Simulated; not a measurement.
The gradient vanishes at this geometry of GaH3.

```xyz
4

Ga     0.0000     0.0000     0.0000
H      0.6616    -0.4383     1.3389
H     -0.3225     1.5014    -0.2538
H     -0.3392    -1.0630    -1.0851
```
Charge 0, spin multiplicity 1.

Problem. Is this stationary point a minimum or a saddle point for frozen-core MP2/def2-TZVP, restricted as run? Give the evidence from the Hessian.

Solution. Minimum. Vibrational wavenumbers (cm⁻¹): 746, 792, 792, 2045, 2045, 2049. No other multiplicity that converged ends lower.
